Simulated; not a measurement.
`BN(C)[SiH3]` + `[NH2][GaH][SiH3]` → `[SiH3][NH][GaH][SiH3]` + `BNC`  (ligand exchange at the Si–N bond)

Gas-phase electronic energies from the program, PBE0-D4/def2-TZVP geometries. CCSD(T)/CBS adds triple-zeta CCSD(T) − MP2 to the extrapolated MP2 energy (def2 sets, frozen cores). For Ga outer-core shells are correlated without core-valence functions, which leaves a few kJ/mol of doubt a bond. Scalar relativity is left out up to krypton. Each species was taken in one conformer, which may not be the lowest.

```json
{"species": "`BN(C)[SiH3]`", "CCSD(T)/CBS(def2) energy (Eh)": "-411.47782"}
{"species": "`[NH2][GaH][SiH3]`", "CCSD(T)/CBS(def2) energy (Eh)": "-2271.34304"}
{"species": "`[SiH3][NH][GaH][SiH3]`", "CCSD(T)/CBS(def2) energy (Eh)": "-2561.64384"}
{"species": "`BNC`", "CCSD(T)/CBS(def2) energy (Eh)": "-121.18426"}
```

Task: Work out ΔE.

Result: ΔE = (-2561.64384) + (-121.18426) − (-411.47782) − (-2271.34304) = -0.00724 Eh = -19.0 kJ/mol.

Largest T1 diagnostic among the species: 0.015.

In def2-TZVPP, CCSD(T) changes the Hartree–Fock value by +5.1 kJ/mol (the triples alone add +0.7 kJ/mol) and MP2 changes it by +6.2 kJ/mol.

Wall-clock times of runs on species here (9 to 12 atoms): PBE0-D4/def2-TZVPP single point (4 runs), 0.85 to 4.9 s each; CCSD(T)/def2-TZVPP single point (4 runs), 10 s to 11 min each. They ran on 2 to 4 threads of Arm Neoverse V1 or Arm Neoverse V2 (where recorded). Some hosts were shared, so the times are rough. The program was a development build.
